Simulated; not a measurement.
Species: the tellurium ion Te17+. Configuration: [Ar] 3d10 4s2 4p4 5p1 (not the ground configuration). All-electron calculation, scalar-relativistic Kohn-Sham, PBE, spin-polarised, spherical densities, point nucleus; open shells are filled with parallel spins first (spin-orbit coupling, left out, can overturn this in heavy ions). Program: a radial shooting solver on a logarithmic mesh with Libxc functionals.

Radial electron density D(r) = 4 pi r^2 rho(r):

```
   r/bohr * D(r) (the largest magnitude, 86.5, reaches the edge; | marks zero)
  0.00414 |           *
 0.004743 |             *
  0.00539 |                *
 0.006176 |                   *
 0.007019 |                      *
 0.008042 |                         *
  0.00914 |                             *
  0.01047 |                                *
    0.012 |                                    *
  0.01363 |                                      *
  0.01562 |                                         *
  0.01775 |                                          *
  0.02034 |                                          *
  0.02312 |                                         *
  0.02649 |                                        *
   0.0301 |                                      *
  0.03449 |                                     *
  0.03951 |                                    *
  0.04491 |                                      *
  0.05145 |                                         *
  0.05848 |                                             *
    0.067 |                                                  *
  0.07614 |                                                     *
  0.08724 |                                                      *
  0.09915 |                                                    *
   0.1136 |                                               *
   0.1301 |                                         *
   0.1479 |                                     *
   0.1695 |                                    *
   0.1926 |                                       *
   0.2207 |                                          *
   0.2508 |                                            *
   0.2873 |                                          *
   0.3266 |                                   *
   0.3741 |                          *
   0.4286 |                 *
   0.4872 |            *
   0.5582 |          *
   0.6344 |        *
   0.7268 |       *
    0.826 |     *
   0.9464 |   *
    1.076 | *
    1.232 |*
    1.412 |*
    1.605 |*
    1.838 *
    2.089 *
    2.394 *
    2.721 *
    3.117 *
```

D(r) has 3 maxima, at r = 0.0195, 0.0852, 0.253 bohr, and minima at 0.0380, 0.164 bohr, inside which lie 1.99, 11.08 electrons.

Run time: the run behind this took 0.32 s of wall time on one thread (processor not recorded).
